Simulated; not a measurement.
The uranium ion U4+, configuration [Rn] 5f2.

All-electron calculation, scalar-relativistic Kohn-Sham, PBE, spin-polarised, spherical densities, finite nucleus; open shells are filled with parallel spins first (spin-orbit coupling, left out, can overturn this in heavy ions); Fermi nuclear charge, rms radius 5.8571 fm. Program: a radial shooting solver on a logarithmic mesh with Libxc functionals.

Energy parts (eV):
part                       energy
total                  -760799.36
kinetic                 893471.75
electron-nucleus      -1921305.59
Hartree                 279835.31
exchange-correlation    -12800.83

Orbitals (lengths in bohr, moments of r in powers of bohr; <r^-3> diverges for s and p1/2; r(max) is where P^2 peaks; r(90%) holds 90 % of the orbital's charge):
orbital  occ.  eigenvalue (eV)  <r^-3>  r(90%)    r(max)      <r^2>
1s down     1        -115958.2       -  0.0253  0.008131  0.0002620
1s up       1        -115958.2       -  0.0253  0.008131  0.0002620
2s up       1        -21715.96       -  0.0896   0.04832   0.003913
2s down     1        -21715.95       -  0.0896   0.04832   0.003913
2p up       3        -18062.39   47490  0.0874   0.04127   0.003496
2p down     3        -18062.39   47490  0.0874   0.04127   0.003496
3s up       1        -5512.740       -   0.217    0.1367    0.02506
3s down     1        -5512.544       -   0.217    0.1367    0.02506
3p up       3        -4497.783   11520   0.228    0.1395    0.02685
3p down     3        -4497.579   11520   0.228    0.1395    0.02685
3d up       5        -3613.687    1280   0.214    0.1140    0.02236
3d down     5        -3613.529    1281   0.214    0.1140    0.02236
4s up       1        -1433.782       -   0.458    0.3045     0.1157
4s down     1        -1433.653       -   0.458    0.3045     0.1157
4p up       3        -1101.972    3028   0.498    0.3254     0.1350
4p down     3        -1101.866    3027   0.498    0.3254     0.1350
4d up       5        -766.9175   306.7   0.529    0.3285     0.1474
4d down     5        -766.8017   306.7   0.529    0.3285     0.1474
4f up       7        -411.8459   68.47   0.549    0.2855     0.1472
4f down     7        -411.6578   68.47   0.549    0.2855     0.1471
5s up       1        -348.7726       -   0.941    0.6334     0.4974
5s down     1        -348.1084       -   0.940    0.6331     0.4964
5p up       3        -246.2166   714.9    1.07    0.7036     0.6321
5p down     3        -245.3167   717.9    1.07    0.7030     0.6304
5d up       5        -137.7857   59.15    1.28    0.7957     0.8788
5d down     5        -136.6320   59.49    1.28    0.7945     0.8763
6s up       1         -84.6797       -    2.03     1.338      2.311
6s down     1         -83.4540       -    2.04     1.340      2.326
6p up       3         -58.5996   130.1    2.45     1.577      3.315
6p down     3         -57.6406   127.6    2.47     1.582      3.352
5f up       2         -40.3557   6.344    2.07     1.039      2.072
5f down     0         -39.1190   6.302    2.09     1.038      2.109
6d up       0         -32.9440   7.762    3.37     2.070      6.106
6d down     0         -32.3902   7.508    3.40     2.085      6.216
7s up       0         -30.5440       -    4.23     2.889      10.19
7s down     0         -30.1941       -    4.25     2.906      10.30

The highest occupied level is 5f up at -40.356 eV. Spin moment in Bohr magnetons: 2.

Cost: the run behind this took 0.44 s of wall time on one thread of Arm Neoverse N1. The host was shared with other jobs.
